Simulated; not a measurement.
The californium anion Cf- inside a hard spherical wall (all orbitals vanish at R), configuration held at [Rn] 5f11 7s2 and not refilled when levels cross. Calculated with a radial shooting solver on a logarithmic mesh with Libxc functionals: scalar-relativistic Kohn-Sham, PBE, spin-polarised, spherical densities, finite nucleus; open shells are filled with parallel spins first (spin-orbit coupling, left out, can overturn this in heavy ions); Fermi nuclear charge, rms radius 5.84 fm (estimated from 0.836 A^(1/3) + 0.57 fm). Eigenvalues in eV for spin up, with the zero of energy where the potential of the charges vanishes at infinity; a dash marks a level that is unbound or too diffuse for the functional's potential to be trusted. A positive occupied level is held by the wall or, in an anion where self-interaction has pushed it up, behind a barrier. The pressure on the wall is -dE/dV.

| R (bohr) | E (hartree) | kinetic (hartree) | e(6s) | e(6p) | e(7s) | e(5f) | e(7p, empty) | e(6d, empty) | pressure (GPa) |
|---|---|---|---|---|---|---|---|---|---|
| 20 | -32913.0063 | 39784.217 | -51.771 | -19.919 | -0.574 | 0.262 | - | - | 0.0192 |
| 12 | -32912.9757 | 39784.086 | -48.841 | -17.236 | 0.905 | 3.225 | - | - | 0.0816 |
| 10 | -32912.9611 | 39784.112 | -47.840 | -16.291 | 1.475 | 4.220 | 3.852 | 4.776 | 0.258 |
| 8 | -32912.9208 | 39784.249 | -46.398 | -14.906 | 2.593 | 5.643 | 5.756 | 6.307 | 1.27 |
| 4 | -32911.7636 | 39788.603 | -35.981 | -5.344 | 19.507 | 16.362 | 32.796 | 19.565 | 198 |
| 2.5 | -32902.4004 | 39824.515 | -6.801 | 26.598 | 101.73 | 49.499 | 139.94 | 65.978 | 7270 |
| 2 | -32884.0228 | 39889.058 | 30.714 | 74.048 | 220.30 | 87.857 | 280.18 | 131.67 | 37500 |

Timing: 7 timed runs behind this needed 0.29 to 3.4 s of wall time each (median 0.41 s), on one thread (processor not recorded).
